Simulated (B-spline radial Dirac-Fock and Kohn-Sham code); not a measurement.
**Magnetic form factor of the 6d shell of Cf**

System: the Cf atom, configuration [Rn] 5f10 6d1 7s1 (not the ground configuration).

Input of the calculation (task.json; shells as n, l, electrons):

```json
{"items": [{
  "Z": 98,
  "q": 0,
  "cfg": [[1, 0, 2], [2, 0, 2], [2, 1, 6], [3, 0, 2], [3, 1, 6], [3, 2, 10], [4, 0, 2], [4, 1, 6], [4, 2, 10], [4, 3, 14], [5, 0, 2], [5, 1, 6], [5, 2, 10], [5, 3, 10], [6, 0, 2], [6, 1, 6], [6, 2, 1], [7, 0, 1]],
  "A": 251,
  "rrms": 5.8435,
  "do": ["scatter"],
  "s": [0.0, 0.03, 0.04, 0.06, 0.07, 0.09, 0.12, 0.15, 0.2, 0.26, 0.33, 0.43, 0.55, 0.71, 0.92, 1.18, 1.53, 1.97, 2.54, 3.28, 4.24, 5.47, 7.07],
  "pz": [0, 0.1, 0.2, 0.3, 0.4, 0.5, 0.6, 0.8, 1.0, 1.2, 1.4, 1.6, 1.8, 2.0, 2.5, 3.0, 4.0, 5.0, 7.0, 10.0, 15.0, 20.0, 30.0, 40.0, 60.0, 100.0],
  "hv_scatter": [1000, 5000, 20000, 30000, 50000, 100000, 200000, 500000]
}]}
```

Run with: `python xray_run.py task.json out`

Level of theory: Dirac-Fock densities; a radial finite-basis atomic code. ⟨j_K⟩ is the integral of the 6d radial density with the spherical Bessel function j_K(4πsr), s = sin θ/λ.

| s (Å⁻¹) | ⟨j0⟩ | ⟨j2⟩ | ⟨j4⟩ |
| --- | --- | --- | --- |
| 0 | 1.0000 | 0.0000 | 0.0000 |
| 0.03 | 0.8533 | 0.0560 | 0.0019 |
| 0.04 | 0.7589 | 0.0887 | 0.0054 |
| 0.06 | 0.5565 | 0.1479 | 0.0192 |
| 0.07 | 0.4623 | 0.1687 | 0.0289 |
| 0.09 | 0.3049 | 0.1897 | 0.0499 |
| 0.12 | 0.1484 | 0.1829 | 0.0751 |
| 0.15 | 0.0619 | 0.1553 | 0.0873 |
| 0.2 | 0.0003 | 0.1043 | 0.0862 |
| 0.26 | -0.0162 | 0.0575 | 0.0709 |
| 0.33 | -0.0113 | 0.0241 | 0.0506 |
| 0.43 | 0.0006 | 0.0028 | 0.0271 |
| 0.55 | 0.0063 | -0.0024 | 0.0098 |
| 0.71 | 0.0042 | 0.0006 | 0.0006 |
| 0.92 | 0.0000 | 0.0031 | -0.0003 |
| 1.18 | -0.0005 | 0.0017 | 0.0016 |
| 1.53 | 0.0008 | -0.0001 | 0.0015 |

Radial moments of the shell: ⟨r²⟩ = 24.64, ⟨r⁴⟩ = 1391, ⟨r⁶⟩ = 141700 in powers of bohr.
